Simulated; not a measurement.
Ra I, configuration [Rn] 7s2. Method: scalar-relativistic Kohn-Sham, LDA (Slater exchange, VWN5 correlation), spin-unpolarised, spherical densities, finite nucleus; Fermi nuclear charge, rms radius 5.7211 fm; hard spherical wall at 3.5 bohr; computed with a radial shooting solver on a logarithmic mesh with Libxc functionals.

Radial electron density D(r) = 4 pi r^2 rho(r):

r (bohr),D(r) (e/bohr)
0.002613,57.33
0.003018,66.51
0.003457,75.75
0.003961,85.30
0.004575,95.37
0.005241,104.4
0.006005,112.4
0.006879,118.9
0.007945,123.5
0.009102,125.3
0.01043,124.6
0.01204,121.4
0.0138,117.1
0.01581,112.9
0.01826,110.6
0.02092,112.4
0.02396,119.1
0.02745,130.6
0.03171,146.1
0.03633,160.0
0.04162,169.0
0.04806,169.6
0.05507,161.2
0.06309,148.2
0.07286,136.8
0.08347,135.0
0.09563,143.4
0.1096,156.1
0.1265,162.5
0.145,153.4
0.1661,131.4
0.1918,107.0
0.2198,96.44
0.2518,101.2
0.2908,111.8
0.3331,112.5
0.3817,98.03
0.4373,74.68
0.505,52.46
0.5785,40.44
0.6628,35.46
0.7655,32.04
0.877,27.21
1.005,21.26
1.16,15.71
1.329,12.05
1.523,9.553
1.745,7.698
2.015,6.300
2.309,5.328
2.645,3.919
3.055,1.458

D(r) has 4 maxima, at r = 0.00932, 0.0451, 0.126, 0.315 bohr, and minima at 0.0186, 0.0796, 0.223 bohr, inside which lie 1.86, 10.87, 30.03 electrons.

The run behind this needed 0.14 s of wall time on one thread (processor not recorded).
